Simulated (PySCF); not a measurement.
# Identify the compound

Molecular formula: C$_{7}$H$_{12}$OSi. Simulated spectra:

¹H NMR (300 MHz, computed): δ 6.30 (m, 1H), 5.32 (m, 1H), 5.19 (m, 1H), 4.77 (m, 1H), 4.75 (m, 1H), 4.44 (m, 1H), 4.16 (m, 1H), 4.16 (m, 1H), 3.01 (m, 1H), 1.22 (d, 3H).

¹³C{¹H} NMR (computed): δ 189.8 (C), 150.6 (CH), 119.8 (CH2), 83.1 (CH), 58.7 (CH2), 52.0 (CH), 22.1 (CH3).

Computational details: geometry from GFN2-xTB, PBE0/pcSseg-1 with gauge-including orbitals, in PySCF 2.14 (one conformer, rapidly exchanging positions averaged, non-relativistic Hamiltonian, isolated molecule).

Scale: TMS for ¹H (σ = 31.72 ppm), ¹³C (σ = 186.93 ppm) (reference shieldings calculated alike).

Problem. Which candidate is it?
A. CCC1=C[SiH2]C=COC1
B. C=C[C@@H](C)C1=C[SiH2]CO1
C. C#C[C@](C)([SiH2]C)C(C)=O

Solution. B. 

The formula gives 3 degrees of unsaturation (1 ring in the answer). 7 carbon signals for 7 carbons: no two carbons are equivalent. Carbon types of the structure: 1 × C, 3 × CH, 2 × CH2, 1 × CH3, leaving 2 H on heteroatoms. δC 189.8: alkene carbon bearing oxygen; an sp2 carbon further deshielded by the attached heteroatom. δC 150.6: alkene CH; the olefinic region. δC 119.8: terminal =CH2 carbon; the olefinic region. δC 83.1: β carbon of an enol-ether or enamine type C=C; the O or N lone pair pushes π density onto this β carbon and shields it. δH 4.44: hydrogen on a β carbon of an enol-ether or enamine type C=C; lone-pair donation from O or N shields it, upfield of ordinary alkene protons.

The others: C#C[C@](C)([SiH2]C)C(C)=O would give 6 signals for carbon-bound and other non-exchanging H, not 10; CCC1=C[SiH2]C=COC1 would give 7 signals for carbon-bound and other non-exchanging H, not 10.

Shifts are as computed. Against solution values, carbons near 30 ppm lie about +3 ppm off and those near 130 ppm about +5 ppm. Of 1211 compounds with measured shifts, 218 miss one by over three times the rms of a fit or turn the order of signals round; such compounds aren't used in these exercises. No couplings were computed; multiplicities are counted from neighbouring protons, with m where these are inequivalent, close in shift, in a saturated or five-membered ring or joined by F or P, and br s for small geminal =CH2 splittings.

Run times: 3 timed runs behind this (PBE0/pcSseg-1 NMR shielding; inputs of 21 atoms) took 36 to 94 s of wall time each, on one thread of various Arm Neoverse and Intel Xeon processors. The hosts were shared, so the times are rough.
